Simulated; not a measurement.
Dipole-allowed excitations along the series with 79 electrons in [Xe] 4f14 5d10 6s1. All-electron calculation, scalar-relativistic Kohn-Sham, LDA (Slater exchange, Perdew-Wang correlation), spin-polarised, spherical densities, finite nucleus; open shells are filled with parallel spins first (spin-orbit coupling, left out, can overturn this in heavy ions); Fermi nuclear charge, rms radius of each element as measured or else 0.836 A^(1/3) + 0.57 fm. Program: a radial shooting solver on a logarithmic mesh with Libxc functionals. Time-dependent linear response with the Hartree and adiabatic LDA kernel, continuum included through the Sternheimer equations, no spin-orbit coupling, so fine structure and intercombination lines are absent. Lines are the poles of the dipole polarisability below minus the highest occupied eigenvalue, found on a grid refined at the orbital gaps; the lowest seven at most are given, and weak or close lines can be missed. The first line takes the name of the lowest orbital gap if no other gap lies below it; otherwise a line is named after a gap within 0.6 % of it, if that gap stands alone.

species,-e(HOMO) (eV),lowest orbital gap (eV),first line (eV),f,strongest line (eV),its f,static alpha (bohr^3)
Cm17+,328.60,6s-6p 47.292,48.568 (6s-6p),0.976,160.43 (unassigned),7.16,0.7373
Bk18+,357.29,6s-6p 50.692,52.013 (6s-6p),0.985,160.60 (unassigned),1.04,0.6605
Cf19+,387.03,6s-6p 54.245,55.610 (6s-6p),0.994,174.90 (unassigned),6.05,0.5939

Run times: 3 timed runs behind this took 20 to 25 s of wall time each, on one thread (processor not recorded).
